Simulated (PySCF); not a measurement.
Constitutional and geometric isomers with formula H8OSi3. Gas-phase values, no solvent. One relaxed conformer stands for each flexible species; it need not be the lowest. Strings in code marks are SMILES.

The T1 excitation (TDA) from two functionals at the same geometries (PBE0-D3(BJ)/def2-TZVP), both in PySCF: PBE-D3(BJ)/def2-TZVP and M06-2X/def2-TZVP. Excitations are Tamm–Dancoff values on a coarser integration grid. The basis has no diffuse functions, so Rydberg states are missing or too high.

```json
[
 {"species": "`O[SiH]([SiH3])[SiH3]` (H–O–Si–Si torsion 57°)", "PBE-D3(BJ)/def2-TZVP (eV)": "4.55"},
 {"species": "`[SiH3]O[SiH2][SiH3]` (Si–O–Si–Si torsion 9°)", "PBE-D3(BJ)/def2-TZVP (eV)": "5.03"},
 {"species": "`[SiH2]([SiH2]O)[SiH3]` (H–O–Si–Si torsion 178°, O–Si–Si–Si torsion 51°)", "PBE-D3(BJ)/def2-TZVP (eV)": "5.03"}
]
```

What does M06-2X/def2-TZVP give for each?


- `O[SiH]([SiH3])[SiH3]` (H–O–Si–Si torsion 57°): 5.09
- `[SiH3]O[SiH2][SiH3]` (Si–O–Si–Si torsion 9°): 5.67
- `[SiH2]([SiH2]O)[SiH3]` (H–O–Si–Si torsion 178°, O–Si–Si–Si torsion 51°): 5.62
Over these rows, drawn at random from the members with no instability flagged (it was tested for open shells, ions and some series alone), PBE minus M06-2X: mean -0.59 eV, from -0.64 eV to -0.54 eV.
